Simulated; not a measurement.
Species: Po LXVI. Configuration: [Ar] 3d1. Calculated with a radial shooting solver on a logarithmic mesh with Libxc functionals: Dirac Kohn-Sham, PBE, spin-unpolarised, spherical densities, point nucleus; open shells are shared between the two j in proportion to 2j + 1.

Normalised radial functions P(r) = r R(r) (large component), r in bohr:

```
   r/bohr * 2p1/2 (the largest magnitude, 4.07, reaches the edge; | marks zero)
 0.001952 |  *
 0.002422 |   *
 0.003006 |    *
 0.003731 |      *
  0.00463 |       *
 0.005747 |          *
 0.007132 |             *
 0.008852 |                 *
  0.01099 |                      *
  0.01363 |                           *
  0.01692 |                                  *
    0.021 |                                         *
  0.02607 |                                               *
  0.03235 |                                                    *
  0.04015 |                                                      *
  0.04983 |                                                    *
  0.06135 |                                              *
  0.07614 |                                    *
   0.0945 |                         *
   0.1173 |              *
   0.1456 |      *
   0.1807 | *
   0.2242 |*
   0.2783 *
   0.3454 *
   0.4286 *
    0.532 *
```

2p1/2: eigenvalue -21197 eV, 0 radial nodes, <r> = 0.0525 bohr, 90 % of the charge inside 0.0879 bohr.

Cost: the run behind this took 0.07 s of wall time on one thread (processor not recorded).
